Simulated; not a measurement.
```yaml
crystal:
  periodic: [false, false, false]
  atoms:
    - {symbol: Ge, position_ang: [2.802754, -0.163717, -0.349060]}
    - {symbol: Ge, position_ang: [-1.161438, -1.741364, 1.248381]}
    - {symbol: Ge, position_ang: [0.561448, 2.457133, 0.874473]}
    - {symbol: Ge, position_ang: [-1.660863, 1.146462, 0.843803]}
    - {symbol: Ge, position_ang: [0.252945, -0.504158, -2.757754]}
    - {symbol: Te, position_ang: [-2.933183, -0.191821, 2.615026]}
    - {symbol: Te, position_ang: [1.263432, 1.861150, -1.652845]}
    - {symbol: Te, position_ang: [1.037892, -0.018724, 1.871694]}
    - {symbol: Te, position_ang: [1.842746, -2.272432, -1.596050]}
    - {symbol: Te, position_ang: [-2.005723, -0.572508, -1.097669]}
basis:
  gaussian: {orbitals: def2-TZVP, initial_orbitals: start.molden}
hamiltonian: {xc: pbe0, dispersion: d4}
scf: {omitted_lower_state_checks: [starts]}
output: {forces: true, orbitals: {seedname: orbitals}}
```

The file start.molden holds the orbitals of an earlier run on this structure, at another level or in another basis.

```sh
$ dft run in.yaml --threads 4 --pin off --events-out ev --progress --plain --max-ram 6963MiB
```

(1) Does this run fit into the memory that it is given?

Results:

(1) No. It has 490 basis functions, and the program plans for 9 GiB where 7 GiB are given.

Time and hardware: the PBE0-D4/def2-TZVP single point behind this (10 atoms in its input) lasted 22 s of wall time on 4 threads of Arm Neoverse V1. The host was shared with other jobs. The program was a development build.
